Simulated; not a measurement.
Results at the PBE0-D4/def2-TZVP geometry: HOMO–LUMO gap (PBE/def2-TZVPP) 4.21 eV; HOMO energy (PBE/def2-TZVPP) -5.83 eV; LUMO energy (B3LYP/def2-TZVPP) -0.85 eV.

Each molecule was computed in one conformer, which needn't be the lowest.

(1) Which molecule gave them?
A. `C#CC(C)(N)S`
B. `BC[SiH2]CC`
C. `C=C(C)SC=N`
D. `C/C(C=S)=C/N`

## Answers

(1) C. The others give `C/C(C=S)=C/N`: 1.87, -4.52, -2.07; `BC[SiH2]CC`: 4.98, -7.18, -1.44; `C#CC(C)(N)S`: 4.98, -5.72, 0.03.

B3LYP here is the variant with VWN-RPA as its local correlation; programs differ in this.

Wall times of runs on species here: PBE0-D4/def2-TZVP relaxation (4 runs), 40 to 67 s each. They ran on 4 threads of AMD EPYC 7B13 or Arm Neoverse V1. Shared hosts; development build.
